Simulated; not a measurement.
Fe13+, 13 electrons, occupied as [He] 2s2 2p5 3s2 3p2 (not the ground configuration).

Method: non-relativistic Kohn-Sham, r2SCAN, spin-polarised, spherical densities, point nucleus; open shells are filled with parallel spins first; meta-GGA in the generalised Kohn-Sham scheme; computed with a radial shooting solver on a logarithmic mesh with Libxc functionals.

Energy parts (eV):
part                      energy
total                 -31622.061
kinetic                31608.611
electron-nucleus      -69520.319
Hartree                 7426.898
exchange-correlation   -1137.250

Orbitals (lengths in bohr, moments of r in powers of bohr; r(90%) holds 90 % of the orbital's charge):
[
 {"orbital": "1s up", "occ.": "1", "eigenvalue (eV)": "-7433.122", "<r^4>": "0.00005612", "<1/r>": "25.52", "r(90%)": "0.105"},
 {"orbital": "1s down", "occ.": "1", "eigenvalue (eV)": "-7425.150", "<r^4>": "0.00005586", "<1/r>": "25.54", "r(90%)": "0.105"},
 {"orbital": "2s up", "occ.": "1", "eigenvalue (eV)": "-1243.055", "<r^4>": "0.01143", "<1/r>": "5.619", "r(90%)": "0.406"},
 {"orbital": "2s down", "occ.": "1", "eigenvalue (eV)": "-1233.477", "<r^4>": "0.01143", "<1/r>": "5.600", "r(90%)": "0.406"},
 {"orbital": "2p up", "occ.": "3", "eigenvalue (eV)": "-1139.955", "<r^4>": "0.008200", "<1/r>": "5.552", "r(90%)": "0.373"},
 {"orbital": "2p down", "occ.": "2", "eigenvalue (eV)": "-1126.905", "<r^4>": "0.008290", "<1/r>": "5.532", "r(90%)": "0.375"},
 {"orbital": "3s up", "occ.": "1", "eigenvalue (eV)": "-422.5854", "<r^4>": "0.4116", "<1/r>": "2.104", "r(90%)": "0.992"},
 {"orbital": "3s down", "occ.": "1", "eigenvalue (eV)": "-411.9680", "<r^4>": "0.4274", "<1/r>": "2.078", "r(90%)": "1.00"},
 {"orbital": "3p up", "occ.": "2", "eigenvalue (eV)": "-388.1034", "<r^4>": "0.4115", "<1/r>": "2.042", "r(90%)": "0.995"},
 {"orbital": "3p down", "occ.": "0", "eigenvalue (eV)": "-377.3054", "<r^4>": "0.4297", "<1/r>": "2.022", "r(90%)": "1.01"}
]

The highest occupied level is 3p up at -388.10 eV. The spin density at the nucleus is 0.013 e/bohr^3 (1s -8.162, 2s 4.977, 3s 3.197), a Fermi contact field of 0.67 T.

Run time: the run behind this took 0.12 s of wall time on one thread (processor not recorded).
